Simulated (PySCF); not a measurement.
# Complete the spectrum of C6H16OSi2

Species: C6H16OSi2.
SMILES: `CC[Si](C)(C)O[SiH]1CC1`

Computed, not measured: TDDFT CAM-B3LYP/def2-SVPD, vertical, gas phase, core orbitals frozen in the response (PySCF). Geometry: PBE0-D3(BJ)/def2-SVP, one conformer, isolated molecule. Torsions of this conformer, `[CH3:1][CH2:2][Si:3]([CH3:4])([CH3:5])[O:6][SiH:7]1[CH2:8][CH2:9]1`: C1–C2–Si3–C4 -64°, C2–Si3–O6–Si7 166°, Si3–O6–Si7–C8 14°.

Lowest singlets, with some entries withheld (?).

```
state  λ (nm)       f  main configurations (H = HOMO, L = LUMO)
   S1   199.2  0.0010     H→L+1 (55%), H→L+4 (12%), H→L+7 (12%)
   S2   192.7  0.0050                    H→L (45%), H→L+3 (44%)
   S3   184.9   0.116                  H→L+2 (82%), H→L+5 (10%)
   S4   181.2  0.0056                  H→L+4 (64%), H→L+1 (13%)
   S5   172.0  0.0050       H→L+7 (27%), H→L (26%), H→L+6 (20%)
   S6       ?  0.0053     H-1→L (28%), H→L+8 (23%), H→L+5 (16%)
   S7       ?   0.034     H-1→L (35%), H-2→L (18%), H→L+8 (16%)
   S8       ?   0.023    H→L+9 (23%), H-1→L+2 (9%), H→L+13 (9%)
   S9       ?  0.0041              H-1→L+1 (44%), H-2→L+1 (10%)
  S10       ?   0.041   H-1→L+2 (21%), H-3→L (13%), H-2→L (10%)
```

Task: Supply the missing values.

Result: 
- S6: λ = 164.5 nm
- S7: λ = 161.4 nm
- S8: λ = 161.0 nm
- S9: λ = 160.9 nm
- S10: λ = 155.8 nm

Task: What is the mean static polarisability from the same response equations?

Result: 122.3 au (18.12 Å³), with principal values 112.5, 115.9 and 138.4 au.

Task: How far apart are S1 and S3, in eV and cm⁻¹?

Result: 6.705 − 6.225 = 0.480 eV, or about 3870 cm⁻¹.

Task: What is the vertical ionisation energy by ΔSCF at this level?

Result: 8.62 eV; −ε(HOMO) is 7.90 eV.

Hardware: one thread, x86-64 server, no GPU, on a shared host. Cost: 2.8 min.
